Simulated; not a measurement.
`C[O][Mo](=[O])([OH])=[S]` + NH₃ → `[NH2][Mo](=[O])([OH])=[S]` + CH₃OH  (ligand exchange at a Mo–O bond)

Computed with an electronic-structure code on PBE0-D4/def2-TZVP structures; ΔE is electronic, products minus reactants. CCSD(T)/CBS adds triple-zeta CCSD(T) − MP2 to the extrapolated MP2 energy (def2 sets, frozen cores). This one scheme is used for every species. Functionals use def2-TZVPP. B3LYP here is the variant with VWN-RPA as its local correlation; programs differ in this. HSE06 is defined as in plane-wave codes. Elements past krypton have def2 core potentials. For Mo outer-core shells are correlated without core-valence functions, which leaves a few kJ/mol of doubt a bond. One conformer a species, not always the lowest.

| level | ΔE (kJ/mol) | difference from CCSD(T)/CBS |
| --- | --- | --- |
| LDA (SPW92) | 37.4 | 1.3 |
| PBE-D4 | 39.7 | 3.6 |
| PBE0-D4 | 35.0 | -1.1 |
| r2SCAN0-D4 | 36.7 | 0.6 |
| HSE06-D4 | 35.0 | -1.1 |
| ωB97X-V | 37.2 | 1.1 |
| B2PLYP | 40.4 | 4.3 |
| PBE | 37.9 | 1.8 |
| revPBE | 37.4 | 1.3 |
| B3LYP | 37.7 | 1.6 |
| CAM-B3LYP | 37.3 | 1.2 |
| RPA@PBE/def2-TZVPP | 36.8 | 0.7 |
| CCSD(T)/def2-SVP | 40.8 | 4.7 |
| CCSD(T)/def2-TZVPP | 37.0 | 0.9 |
| MP2/def2-QZVPP | 39.4 | 3.3 |
| HF/CBS(def2) | 32.7 | -3.4 |
| CCSD(T)/CBS | 36.1 | 0 |

Task: What do rigid-rotor, harmonic-oscillator terms from PBE0-D4/def2-TZVP frequencies (298.15 K, 1 bar) make of the CCSD(T)/CBS value? (Estimate.)

Result: the program gave: ΔZPE = +1.4 kJ/mol, ΔH = +34.8 kJ/mol, ΔS = 2 J/(mol·K), ΔG = +34.3 kJ/mol. Modes under 50 cm⁻¹ make the entropy rough.

Largest T1 diagnostic among the species: 0.025, so the coupled-cluster value is less sure than usual.

From BLYP to BHLYP (50 % exact exchange), in def2-TZVPP and without D4, ΔE moves by −6.8 kJ/mol. At CCSD(T), def2-SVP lies +4.7 kJ/mol from the extrapolated value and def2-TZVPP +0.9 kJ/mol.

CCSD(T)/CBS has its own doubt, a few kJ/mol and more with outer-core shells, so smaller differences from it don't rank the levels.

Wall times of runs on species here (4 to 10 atoms): PBE-D4/def2-TZVPP single point (4 runs), 1.1 to 3.6 s each; r2SCAN0-D4/def2-TZVPP single point (4 runs), 0.86 to 8.5 s each; wB97X-V/def2-TZVPP single point (4 runs), 1.9 to 12 s each; PBE0-D4/def2-TZVP relaxation (4 runs), 2.4 s to 1.7 min each; PBE0-D4/def2-TZVP vibrational analysis (4 runs), 7.5 s to 3.5 min each; CCSD(T)/def2-TZVPP single point (4 runs), 1.6 s to 12 min each. They ran on 2 to 4 threads of various AMD EPYC, Arm Neoverse and Intel Xeon processors (where recorded). Some hosts were shared, so the times are rough. The program was a development build.
